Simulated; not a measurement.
Values are calculated unless marked as measured or tabulated.
Fm I, 100 electrons, occupied as [Rn] 5f(up 6, down 6) 7s2 (spins set by hand, not the high-spin state). Code: a radial shooting solver on a logarithmic mesh with Libxc functionals. Model: scalar-relativistic Kohn-Sham, r2SCAN, spin-polarised, spherical densities, finite nucleus; meta-GGA in the generalised Kohn-Sham scheme; Fermi nuclear charge, rms radius 5.89 fm (estimated from 0.836 A^(1/3) + 0.57 fm).

X-ray form factor f0, the Fourier transform of the density (f0(0) = 100):

sin(theta)/lambda (1/angstrom),f0 (electrons)
0.05,98.477
0.1,94.818
0.15,90.322
0.2,85.536
0.25,80.679
0.3,75.949
0.4,67.425
0.5,60.392
0.6,54.628
0.8,45.729
1,39.157
1.25,32.916
1.5,27.895
2,20.248

Timing: the run behind this took 0.42 s of wall time on one thread (processor not recorded).
